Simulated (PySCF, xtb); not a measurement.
Acid–base and redox partners of OS(=O)(=O)O. Gas-phase values, no solvent. One relaxed conformer stands for each flexible species; it need not be the lowest. Strings in code marks are SMILES.

Quantity: proton affinity at 298 K, in kcal/mol. Thermal and zero-point terms are GFN2-xTB rigid-rotor harmonic values (xtb).

Case: proton added at O4: `O=S(=O)(O)[OH2+]` (not the most basic site). The other species in the difference include `OS(=O)(O)=O` (O–S–O–H torsion -162°, O–S–O–H torsion -27°) (neutral, multiplicity 1). Geometry of `O=S(=O)(O)[OH2+]` (charge +1, multiplicity 1, Å):

```xyz
8

O     -0.8281    -1.5413    -0.3576
S     -0.5464    -0.1785    -0.4710
O     -0.2025     0.5655    -1.6078
O     -1.3258     0.6021     0.5804
O      1.1243    -0.0798     0.4504
H     -1.3261     1.5680     0.4313
H      1.2967    -0.8434     1.0319
H      1.8724     0.0468    -0.1620
```

Problem. Predict the proton affinity at 298 K from B3LYP/3-21G // PBE0-D3(BJ)/def2-TZVP (PySCF).

Solution. 176.2 kcal/mol.
